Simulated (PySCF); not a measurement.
**Dipole moment and polarisability of C(GeH3)4**

Compound: C(GeH3)4, CH₁₂Ge₄.
Structure used (PBE0-D3(BJ)/def2-SVP), in Å, numbered top down from 1:
```xyz
17
CH12Ge4 angstrom
C     -0.0021   -0.0006    0.0023
Ge     0.6251    1.2965   -1.3386
Ge    -0.0228   -1.8047   -0.7831
Ge     1.2091    0.0238    1.5532
Ge    -1.8190    0.4848    0.5822
H     -0.3182    1.2824   -2.5580
H      2.0500    0.9249   -1.7953
H      0.6404    2.7113   -0.7262
H     -0.9625   -1.8310   -2.0049
H     -0.5235   -2.8212    0.2622
H      1.4003   -2.1939   -1.2307
H      2.6330   -0.3661    1.1085
H      0.7186   -0.9828    2.6131
H      1.2416    1.4371    2.1684
H     -1.8043    1.8919    1.2124
H     -2.7717    0.4805   -0.6299
H     -2.3223   -0.5335    1.6247
```

Level: PBE0/def2-SVPD (PySCF), static field, nuclei fixed, core orbitals frozen in the response. The polarisability tensor in these axes (au):

```
x   137.25   0.01   0.01
y     0.01 137.27  -0.01
z     0.01  -0.01 137.22
```

Task: Diagonalise the tensor; give its mean and Δα, where Δα² is half the sum of the squared differences of the eigenvalues.

Result: Principal values 137.21, 137.26 and 137.27 au; mean 137.25 au = 20.34 Å³ = 22.63 × 10⁻⁴⁰ C²·m²/J; Δα = 0.06 au (0 % of the mean). Point group Td makes the tensor isotropic, so any spread comes from the grid or from a geometry that is symmetric only within 0.08 Å.

Task: What is the dipole moment?

Result: 0.01 D; point group Td allows none, and the residue is numerical.

Task: Find the Langevin capture rate constant for O2+ (31.990 u) meeting this molecule (319.779 u), k = 2.342 × 10⁻⁹ cm³/s × √(α in Å³ / reduced mass in u).

Result: The reduced mass is 29.08 u, so k = 1.96 × 10⁻⁹ cm³/s.

Task: What molar refraction does this α imply?

Result: Lorentz–Lorenz: R = (4π/3)N_A α = 2.5225 cm³/(mol·Å³) × 20.34 Å³ = 51.3 cm³/mol, in the limit of long wavelengths.

Task: Refractivity n − 1 of an ideal gas of it at 500 K and 1 atm, from the electronic α?

Result: N = p/kT = 1.4678 × 10¹⁹ cm⁻³, so n − 1 = 2π × N × 20.34 × 10⁻²⁴ cm³ = 1876 × 10⁻⁶ at long wavelengths.

Geometry: PBE0-D3(BJ)/def2-SVP; no solvent, vibrations or thermal averaging. The calculation is non-relativistic, for germanium too.

The TDDFT PBE0/def2-SVPD run behind this (17 atoms in its input) took 6 min (wall time) on one thread of Intel Xeon at 2.5 GHz, with a peak memory of 1.5 GiB. The host was shared with other jobs.
